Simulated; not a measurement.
Results of a calculation; reference values are marked as such.
All-electron atom: Br in [Ar] 3d10 4s2 4p(up 3, down 2).

Level of theory: scalar-relativistic Kohn-Sham, SCAN, spin-polarised, spherical densities, finite nucleus; meta-GGA in the generalised Kohn-Sham scheme; Fermi nuclear charge, rms radius 4.1629 fm (a radial shooting solver on a logarithmic mesh with Libxc functionals).

Energy parts (eV):
part                       energy
total                  -70942.050
kinetic                 72478.571
electron-nucleus      -171057.941
Hartree                 30160.711
exchange-correlation    -2523.391

Orbitals (lengths in bohr, moments of r in powers of bohr):
1s up: occ. 1; eigenvalue (eV) -13352.78; <1/r> 35.65
1s down: occ. 1; eigenvalue (eV) -13352.70; <1/r> 35.65
2s up: occ. 1; eigenvalue (eV) -1747.934; <1/r> 7.914
2s down: occ. 1; eigenvalue (eV) -1747.907; <1/r> 7.914
2p up: occ. 3; eigenvalue (eV) -1539.149; <1/r> 7.729
2p down: occ. 3; eigenvalue (eV) -1539.081; <1/r> 7.729
3s up: occ. 1; eigenvalue (eV) -244.4390; <1/r> 2.599
3s down: occ. 1; eigenvalue (eV) -244.3659; <1/r> 2.598
3p up: occ. 3; eigenvalue (eV) -177.6759; <1/r> 2.442
3p down: occ. 3; eigenvalue (eV) -177.5847; <1/r> 2.442
3d up: occ. 5; eigenvalue (eV) -67.9546; <1/r> 2.151
3d down: occ. 5; eigenvalue (eV) -67.8219; <1/r> 2.153
4s up: occ. 1; eigenvalue (eV) -21.4533; <1/r> 0.7871
4s down: occ. 1; eigenvalue (eV) -20.3748; <1/r> 0.7864
4p up: occ. 3; eigenvalue (eV) -8.6240; <1/r> 0.6342
4p down: occ. 2; eigenvalue (eV) -7.6441; <1/r> 0.6275

The highest occupied level is 4p down at -7.644 eV. Summed over all electrons, <r^2> = 39.71 bohr^2, which gives a Langevin (diamagnetic) susceptibility term of -31.4 x 10^-6 cm^3/mol. The spin density at the nucleus is 0.1583 e/bohr^3 (1s -0.1150, 2s 0.0874, 3s 0.2233, 4s -0.0374). The density falls to 0.001 e/bohr^3 at r = 4.13 bohr.

Timing: the run behind this took 0.31 s (wall time) on one thread (processor not recorded).
